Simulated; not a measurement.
Values are calculated unless marked as measured or tabulated.
Initial-state core-level shifts of the berkelium ion Bk+ when its valence configuration changes from [Rn] 5f9 7s1. Code: a radial shooting solver on a logarithmic mesh with Libxc functionals. Model: scalar-relativistic Kohn-Sham, BLYP, spin-polarised, spherical densities, point nucleus; open shells are filled with parallel spins first (spin-orbit coupling, left out, can overturn this in heavy ions). Shifts are changes of the shell-averaged eigenvalues in eV (positive: less bound).

valence                   3p       4s       5d       6s
5f8.5 6d0.5 7s1       -2.509   -2.496   -2.320   -1.669
5f9 7p1               -1.567   -1.572   -1.588   -1.634
5f7.5 6d0.5 7s1 7p1  -10.862  -10.804  -10.181   -8.043
5f7 7s1 7p2          -16.900  -16.802  -15.879  -12.851
5f8 7s1 7p1           -8.037   -8.007   -7.654   -6.345
5f10                  +5.126   +5.120   +4.942   +4.043
5f8 7s2               -6.582   -6.549   -6.203   -4.908
5f9.5 7s0.5           +2.769   +2.763   +2.654   +2.149
5f9 6d1               +0.930   +0.931   +0.978   +1.074

Run times: 10 timed runs behind this took 0.49 to 0.55 s of wall time each (median 0.51 s), on one thread (processor not recorded).
